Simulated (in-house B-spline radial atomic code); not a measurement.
Ionising the francium ion Fr⁹⁺ with different functionals

Computed with a radial B-spline atomic code at the basis-set limit: scalar-relativistic (spin-free X2C) Hamiltonian, Fermi nucleus of rms radius 5.6951 fm, spin-polarised at highest spin, spherical fractional occupations for the functionals, the average over the highest-spin determinants for Hartree-Fock. The ionisation energy is the difference of two self-consistent energies, [Xe] 4f14 5d10 → [Xe] 4f14 5d9, without Breit or QED terms; ε is the level of the shell that loses the electron (its least bound occupied spin orbital). There is no spin-orbit coupling in this Hamiltonian.

Hybrids are left out here: with spherical fractional occupations of an open shell their exact exchange keeps a self-interaction that integer-occupation calculations don't have.

| method | rung | ΔSCF (eV) | -ε(5d) (eV) |
| --- | --- | --- | --- |
| Hartree-Fock | Hartree-Fock | 181.12 | 182.30 |
| LDA VWN5 | LDA | 181.97 | 171.41 |
| LDA PW92 | LDA | 181.96 | 171.40 |
| LDA exchange-only | LDA | 179.87 | 169.35 |
| PBE | GGA | 181.73 | 171.19 |
| PBEsol | GGA | 181.73 | 171.19 |
| BLYP | GGA | 181.43 | 170.90 |
| RPBE | GGA | 181.69 | 171.15 |
| PW91 | GGA | 181.82 | 171.28 |
| BP86 | GGA | 181.81 | 171.26 |
| AM05 | GGA | 181.78 | 171.22 |
| OLYP | GGA | 182.38 | 171.84 |
| TPSS | meta-GGA | 181.82 | 171.31 |
| SCAN | meta-GGA | 182.45 | 172.03 |
| r2SCAN | meta-GGA | 182.46 | 172.05 |
| revTPSS | meta-GGA | 181.84 | 171.31 |

(1) How do they compare with the NIST value?

## Answers

(1) NIST lists 179 eV ± 2.2 (tabulated theory, ground level to ground level). Errors run from +0.87 to +3.46 eV; all lie within about twice that uncertainty, so the table can't rank the methods. Hartree-Fock also lacks correlation.

Timing: 16 timed runs behind this took 0.32 to 0.65 s of wall time each (median 0.37 s), on one thread (processor not recorded).
